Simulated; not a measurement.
`FC(F)(F)O[SiH3]` + `[SiH3]S[SiH2]S` → `[SiH3]S[SiH2]S[SiH3]` + `OC(F)(F)F`  (ligand exchange at the Si–O bond)

Calculated with an electronic-structure code (gas phase, PBE0-D4/def2-TZVP geometries, no zero-point term in ΔE). CCSD(T)/CBS adds triple-zeta CCSD(T) − MP2 to the extrapolated MP2 energy (def2 sets, frozen cores). Functionals use def2-TZVPP. B3LYP here is the variant with VWN-RPA as its local correlation; programs differ in this. One conformer a species, not always the lowest.

```json
{"level": "PBE-D4", "ΔE (kJ/mol)": "0.2", "difference from CCSD(T)/CBS": "-13.4"}
{"level": "r2SCAN-D4", "ΔE (kJ/mol)": "11.4", "difference from CCSD(T)/CBS": "-2.2"}
{"level": "PBE0-D4", "ΔE (kJ/mol)": "1.5", "difference from CCSD(T)/CBS": "-12.1"}
{"level": "B3LYP-D4", "ΔE (kJ/mol)": "15.4", "difference from CCSD(T)/CBS": "1.8"}
{"level": "ωB97X-V", "ΔE (kJ/mol)": "15.9", "difference from CCSD(T)/CBS": "2.3"}
{"level": "ωB97M-V", "ΔE (kJ/mol)": "14.1", "difference from CCSD(T)/CBS": "0.5"}
{"level": "PBE", "ΔE (kJ/mol)": "7.4", "difference from CCSD(T)/CBS": "-6.2"}
{"level": "B3LYP", "ΔE (kJ/mol)": "27.2", "difference from CCSD(T)/CBS": "13.6"}
{"level": "HF/def2-TZVPP", "ΔE (kJ/mol)": "36.8", "difference from CCSD(T)/CBS": "23.2"}
{"level": "MP2/def2-TZVPP", "ΔE (kJ/mol)": "11.4", "difference from CCSD(T)/CBS": "-2.2"}
{"level": "SCS-MP2/def2-TZVPP", "ΔE (kJ/mol)": "19.3", "difference from CCSD(T)/CBS": "5.7"}
{"level": "CCSD/def2-TZVPP", "ΔE (kJ/mol)": "20.5", "difference from CCSD(T)/CBS": "6.9"}
{"level": "SCS-MP2/def2-QZVPP", "ΔE (kJ/mol)": "18.4", "difference from CCSD(T)/CBS": "4.8"}
{"level": "HF/CBS(def2)", "ΔE (kJ/mol)": "39.3", "difference from CCSD(T)/CBS": "25.7"}
{"level": "MP2/CBS(def2)", "ΔE (kJ/mol)": "8.7", "difference from CCSD(T)/CBS": "-4.9"}
{"level": "CCSD/CBS(def2)", "ΔE (kJ/mol)": "17.8", "difference from CCSD(T)/CBS": "4.2"}
{"level": "CCSD(T)/CBS", "ΔE (kJ/mol)": "13.6", "difference from CCSD(T)/CBS": "0"}
```

Largest T1 diagnostic among the species: 0.012.

The D4 term adds −11.8 kJ/mol with B3LYP and −6.6 kJ/mol with PBE0; it sums over pairs of atoms, weighted by their polarisabilities, and B3LYP, whose exchange is more repulsive, gets the larger term. In def2-TZVPP, CCSD(T) changes the Hartree–Fock value by −20.5 kJ/mol (the triples alone add −4.2 kJ/mol) and MP2 changes it by −25.4 kJ/mol.

CCSD(T)/CBS has its own doubt, a few kJ/mol and more with outer-core shells, so smaller differences from it don't rank the levels.

Wall-clock times of runs on species here (6 to 13 atoms): PBE-D4/def2-TZVPP single point (4 runs), 1.4 to 3.3 s each on 2 to 4 threads, plus one NVIDIA H100 GPU for one of the runs; B3LYP-D4/def2-TZVPP single point (4 runs), 2.4 to 4.3 s each on 2 to 4 threads, plus one NVIDIA H100 GPU for one of the runs; MP2/def2-QZVPP single point (4 runs), 5.5 to 19 s each on 2 to 4 threads, plus one NVIDIA H100 GPU for one of the runs; PBE0-D4/def2-TZVP vibrational analysis (2 runs), 60 s to 2.3 min each on 2 to 4 threads. They ran on various AMD EPYC, Arm Neoverse and Intel Xeon processors (where recorded). Some hosts and some GPUs were shared with other jobs. The program was a development build.
